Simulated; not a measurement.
Reactions of CH4SSi (`[SiH3]C=S`).

Program: an electronic-structure code. Geometries: PBE0-D4/def2-TZVP. ΔE: electronic, gas phase. CCSD(T)/CBS adds triple-zeta CCSD(T) − MP2 to the extrapolated MP2 energy (def2 sets, frozen cores). This one scheme is used for every species. Functionals use def2-TZVPP. B3LYP here is the variant with VWN-RPA as its local correlation; programs differ in this. Elements past krypton have def2 core potentials. For Sn outer-core shells are correlated without core-valence functions, which leaves a few kJ/mol of doubt a bond. One conformer a species, not always the lowest.

```
                                                               reaction  HF/CBS(def2) (eV)  B3LYP-D4 (eV)  ωB97M-V (eV)  MP2/CBS(def2) (eV)  CCSD(T)/CBS(def2) (eV)
                        `[SiH3]C=S` + `NB(N)O` → `NB(N)O[SiH3]` + `C=S`              -1.22          -1.04         -1.02               -1.02                   -1.02
`[SiH3]C=S` + `C[S][Al]([CH3])[F]` → `[CH3][Al]([F])[S][SiH3]` + `CC=S`              -1.21          -1.15         -1.17               -1.21                   -1.15
           `[SiH3]C=S` + `C=C[SiH](F)F` → `C=C[Si](F)(F)[SiH3]` + `C=S`               0.16           0.03          0.09                0.16                    0.08
                                         `[SiH3]C=S` → `C=S` + `[SiH2]`               2.21           2.38          2.36                2.63                    2.42
              `[SiH3]C=S` + `NB1B[SiH2]1` → `N[SiH2]C=S` + `B1B[SiH2]1`               0.76           0.71          0.56                0.42                    0.48
                                             `[SiH3]C=S` → `C1[SiH2]S1`              -0.80          -0.88         -1.03               -1.11                   -0.96
       `[SiH3]C=S` + `[NH2][SnH2][OH]` → `[OH][SnH2][NH][SiH3]` + `C=S`              -0.81          -0.68         -0.70               -0.72                   -0.71
```

Largest T1 diagnostic: 0.016, for `C=S`.

Wall-clock times of runs on species here (3 to 12 atoms): PBE0-D4/def2-TZVPP single point (16 runs), 0.25 to 4.4 s each on 2 to 4 threads, plus one NVIDIA H100 GPU for one of the runs; B97M-V/def2-TZVPP single point (13 runs), 0.65 to 14 s each on 2 to 4 threads; PBE0-D4/def2-TZVP relaxation (16 runs), 1.3 to 66 s each on 2 to 4 threads, plus one NVIDIA H100 GPU for one of the runs; PBE0-D4/def2-TZVP vibrational analysis (13 runs), 0.9 s to 3.5 min each on 2 to 4 threads. They ran on various AMD EPYC and Arm Neoverse processors (where recorded). Some hosts and some GPUs were shared, so the times are rough. The program was a development build.
